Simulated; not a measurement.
Reactions of `O[SiH](O)CF`.

Isolated molecules relaxed with PBE0-D4/def2-TZVP; ΔE leaves out vibrations. CBS: MP2 limit from def2 TZ/QZ plus the TZ coupled-cluster correction, frozen cores. This one scheme is used for every species, atoms too. DFT in def2-TZVPP. Open shells (•) are unrestricted, without spin–orbit coupling. Spin–orbit coupling would lower the free atoms: a little for C, F, O, Si. For Br outer-core shells are correlated without core-valence functions, so the limit isn't a true one: a few kJ/mol of doubt a bond, and 10 to 20 or more in all where bonds break to atoms. Scalar relativity is left out up to krypton. Each species was taken in one conformer, which may not be the lowest.

```tsv
reaction	CCSD(T)/CBS(def2) (kJ/mol)
`O[SiH](O)CF` → C• + F• + 5 H• + 2 O• + Si•	3828
`O[SiH](O)CF` + `CCl` → `FCCCl` + `O[SiH2]O`	?
`O[SiH](O)CF` + `N=C(Br)C=O` → `O=C[SiH](O)CF` + `N=C(O)Br`	174
`O[SiH](O)CF` → `OCO[SiH2]F`	-6
`O[SiH](O)CF` → `[CH2]F`• + `O[SiH]O`•	?
`O[SiH](O)CF` + `C=O` → `O=C[SiH](O)CF` + H₂O	120
`O[SiH](O)CF` → `OC[SiH](O)F`	-49
`O[SiH](O)CF` + CH₄ → `C[SiH](O)CF` + H₂O	108
`O[SiH](O)CF` → `O[SiH2]OCF`	38
`O[SiH](O)CF` → `OCF` + `O[SiH]`	?
```

Q: Fill in the missing values. (An estimate is asked.)

A: The calculation gave: `O[SiH](O)CF` + `CCl` → `FCCCl` + `O[SiH2]O`: +8.1 kJ/mol; `O[SiH](O)CF` → `[CH2]F`• + `O[SiH]O`•: +384.7 kJ/mol; `O[SiH](O)CF` → `OCF` + `O[SiH]`: +327.1 kJ/mol.

Largest T1 diagnostic: 0.016, for `O[SiH]`.

Wall-clock times of runs on species here (3 to 12 atoms): PBE0-D4/def2-TZVPP single point (18 runs), 0.2 to 7.5 s each on 2 to 4 threads; CCSD(T)/def2-TZVPP single point (18 runs), 0.3 s to 4.6 min each on 2 to 4 threads, plus one NVIDIA H100 GPU for one of the runs. They ran on various AMD EPYC, Arm Neoverse and Intel Xeon processors (where recorded). Some hosts and some GPUs were shared, and the program was a development build.
